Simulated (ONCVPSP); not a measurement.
Cutoff test, Pa, ONCV

* Element: protactinium (Pa)
* Generator: ONCVPSP 4.0.1
* Type: optimised norm-conserving Vanderbilt (ONCV)
* Functional: PBE
* Relativity: scalar-relativistic
* Frozen core: [Xe] 4f14 5d10
* Valence charge: 13
* Reference configuration: 5f2 6s2 6p6 6d1 7s2
* Partial waves: 6s+7s: rc 2.20 bohr, ncon 5, nbas 10, qcut 4.7 1/bohr, 2 projectors; 6p: rc 2.70 bohr, ncon 4, nbas 8, qcut 4.8 1/bohr, 2 projectors, debl 1.4 Ha; 6d: rc 3.95 bohr, ncon 3, nbas 7, qcut 4.3 1/bohr, 2 projectors, debl 2.7 Ha; 5f: rc 1.65 bohr, ncon 3, nbas 8, qcut 10.2 1/bohr, 2 projectors, debl 3.2 Ha
* Local potential: polynomial inside 1.65 bohr (lpopt 5, dvloc0 -1 Ha)
* Core correction: Teter function, fcfact 3.75, rcfact 1.4

Problem. For each optimised wave give the share of its norm inside rc, the residual kinetic energy above qcut (Ha) and the cutoffs (Ha) for errors of 10, 1, 0.1 and 0.01 mHa per electron.

Solution.

| wave | norm inside rc | residual KE | 10 mHa | 1 mHa | 0.1 mHa | 0.01 mHa |
| --- | --- | --- | --- | --- | --- | --- |
| 6s | 0.917 | 3.7e-04 | 7.8 | 10.0 | 33.8 | 60.9 |
| 7s | 0.056 | 1.5e-04 | 6.3 | 9.1 | 12.0 | 30.4 |
| 6p | 0.903 | 2.4e-06 | 3.4 | 6.2 | 8.8 | 10.8 |
| p projector 2 | 0.106 | 1.2e-05 | 3.3 | 6.7 | 9.7 | 12.1 |
| 6d | 0.728 | 6.9e-10 | 3.2 | 4.5 | 5.6 | 6.6 |
| d projector 2 | 0.217 | 4.6e-06 | 5.3 | 7.0 | 8.4 | 9.5 |
| 5f | 0.627 | 8.1e-07 | 31.8 | 38.3 | 43.4 | 47.3 |
| f projector 2 | 0.119 | 5.7e-06 | 34.2 | 41.2 | 46.2 | 51.5 |

The occupied waves need 38 Ha and 43 Ha for 1 and 0.1 mHa. Note: no bound ghost flagged; GHOST(+) flagged for s at 3.5 eV, p at 69.9 eV. 1 of 4 tests not solved or not reliable.

Timing: the ONCVPSP run behind this took 6.3 s of wall time on one thread (processor not recorded).
